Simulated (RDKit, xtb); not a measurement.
System: C3H2O (charge 0, singlet). SMILES: O=c1cc1

Atoms: O1, C2, C3, C4, H5, H6. Bonds: O1-C2, C2-C3, C2-C4, C3-C4, C3-H5, C4-H6.

Optimised bond lengths (Å) and angles (degrees) at several levels: GFN-FF with xtb; UFF with RDKit; GFN1-xTB with xtb.

| coordinate | GFN-FF | UFF | GFN1-xTB |
|---|---|---|---|
| O1-C2 | 1.213 | 1.258 | 1.191 |
| C2-C3 | 1.421 | 1.379 | 1.423 |
| C3-C4 | 1.319 | 1.379 | 1.352 |
| C3-H5 | 1.082 | 1.081 | 1.074 |
| O1-C2-C3 | 152.3 | 150.0 | 151.6 |
| C3-C2-C4 | 55.3 | 60.0 | 56.7 |
